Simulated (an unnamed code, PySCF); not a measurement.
Ways to break one bond of FC(F)(F)Br [bromo(trifluoro)methane]:

A. FC(F)(F)Br → F[C](F)F + Br atom
B. FC(F)(F)Br [bromo(trifluoro)methane] → F atom + F[C](F)Br

Quantity: bond dissociation energy (enthalpy at 298 K, with B3LYP-D3(BJ) rigid-rotor harmonic-oscillator terms), kJ/mol. Structures are relaxed separately at B3LYP-D3(BJ)/def2-TZVP in the unnamed code. Frequencies are from the unnamed code or PySCF. Valence correlation only, unless marked. Open shells are spin-unrestricted. Spin-orbit coupling is left out. Frozen are the shells of the preceding noble gas and the d and f shells that filled before the atom's block. Non-relativistic. CBS marks a two-point X^-3 extrapolation of the correlation energy; Hartree-Fock from the larger set. [CCSD(T)-MP2]/basis is that difference in the basis named.

```json
[
 {"": "A", "PBE0/STO-3G (unnamed code)": "326.0", "LC-wPBE-D3(BJ)/def2-TZVPD (unnamed code + dftd3)": "285.9", "MP2/cc-pVTZ (unnamed code)": "308.2", "RI-MP2/CBS(cc-pVTZ,cc-pVQZ)+[CCSD(T)-MP2]/cc-pVTZ (unnamed code)": "308.9"},
 {"": "B", "PBE0/STO-3G (unnamed code)": "435.0", "LC-wPBE-D3(BJ)/def2-TZVPD (unnamed code + dftd3)": "502.3", "MP2/cc-pVTZ (unnamed code)": "532.3", "RI-MP2/CBS(cc-pVTZ,cc-pVQZ)+[CCSD(T)-MP2]/cc-pVTZ (unnamed code)": "514.2"}
]
```
